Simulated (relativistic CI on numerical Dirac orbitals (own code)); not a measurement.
## Rf⁺: what numerical and physical settings do to a radial Dirac CI calculation

Reference input:

```
atom Rf  Z=104  charge=1  electrons=103
nucleus A=267  rms_radius_fm=5.9532
hamiltonian dirac-coulomb  breit=on  qed=on  c_scale=1
orbitals kli  potential=per-configuration
slater_scale 1
correlation none
mixing on
grid step=0.0125 r_max=161.8
scf mixing=0.4 start=green max_iterations=150 tolerance=2e-08 node_fill=0.05
configurations
  [Rn] 5f14 6d 7s2
  [Rn] 5f14 6d2 7s
  [Rn] 5f14 6d3
end
```

Computed lowest total energy -38590.18625 Ha, first excitation 5012.1 cm⁻¹, 39 SCF steps. Runs with settings changed; * marks those that are bad on purpose:

| Changed | Outcome | Lowest level | ΔE (Ha) | First excitation (cm⁻¹) | SCF steps | Message |
| --- | --- | --- | --- | --- | --- | --- |
| SCF mixing 0.9, SCF tolerance 1e-10, end of the grid at 113.26 bohr | converged | 6d.7s2 2D_3/2 | 3.12e-09 | 5012.1 | 64 |  |
| Breit term off | converged | 6d.7s2 2D_3/2 | -59.5 | 5204.3 | 39 |  |
| start potential previous, grid step 0.04, QED terms off | converged | 6d.7s2 2D_3/2 | -42.8 | 5011.1 | 32 |  |
| end of the grid at 242.7 bohr | converged | 6d.7s2 2D_3/2 | 2.18e-11 | 5012.1 | 39 |  |
| nuclear radius 59.5324 fm * | converged | 6d.7s2 2D_3/2 | 964 | 4894.7 | 39 |  |
| SCF mixing 0.001 * | converged | 6d.7s2 2D_3/2 | 8.49e-09 | 5012.1 | 172 |  |

With so few configurations and no correlation, terms lie too far apart (by 10 to 50 % near neutrality), their order can be wrong, and levels of other configurations are missing.
